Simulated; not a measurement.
Basis sets compared for 1-butyl-3-methylimidazolium iodide, `CCCCn1cc[n+](C)c1.[I-]`. The state is a singlet with charge 0. Geometry PBE-D4/def2-SVP. The program on 4 threads of Arm Neoverse V2 on a shared host; times are rough, and most runs start from earlier orbitals.

```xyz
26

C    -1.8987    1.8814   -2.5347
C    -1.7000    1.2741   -1.1458
C    -0.5036    1.8682   -0.3962
C    -0.2736    1.2999    1.0013
N    -0.0237   -0.1418    1.0094
C    -0.3462   -1.0074    2.0463
C     0.3277   -2.1810    1.8288
N     1.0581   -2.0274    0.6576
C     2.1123   -2.9024    0.1793
C     0.9305   -0.7363    0.2387
H    -2.0685    2.9768   -2.4769
H    -2.7693    1.4356   -3.0560
H    -1.0067    1.7216   -3.1757
H    -2.6195    1.4178   -0.5352
H    -1.5722    0.1726   -1.2338
H     0.4301    1.7597   -0.9915
H    -0.6370    2.9652   -0.2794
H     0.6275    1.7714    1.4602
H    -1.1528    1.4766    1.6530
H    -1.0366   -0.7195    2.8438
H     0.3358   -3.1150    2.3975
H     2.0485   -3.0179   -0.9200
H     2.0080   -3.8950    0.6528
H     3.0919   -2.4401    0.4422
H     1.2482   -0.3792   -0.7428
I     3.3898    0.5421    1.0773
```

In the def2 sets I takes a core potential; there is no spin–orbit coupling.

Binding counts from free atoms (C triplet, N quartet, H doublet, I doublet) in the same basis, without a counterpoise term.

| level | functions | energy (Eh) | HOMO (eV) | LUMO (eV) | binding per atom (eV) | wall time |
| --- | --- | --- | --- | --- | --- | --- |
| PBE-D4/def2-SVP | 241 | -720.2501 | -4.12 | -1.40 | 4.37 | 4.7 s |
| PBE0-D4/def2-SVP | 241 | -720.3283 | -5.15 | -0.61 | 4.29 | 8.5 s |

Task: Estimate the rows for PBE-D4/def2-TZVP, PBE0-D4/def2-TZVP (with forces).

Result: 
```
                          level  functions  energy (Eh)  HOMO (eV)  LUMO (eV)  binding per atom (eV)  wall time
               PBE-D4/def2-TZVP        450    -720.7115      -4.39      -1.58                   4.31       10 s
PBE0-D4/def2-TZVP (with forces)        450    -720.7810      -5.33      -0.76                   4.23       34 s
```
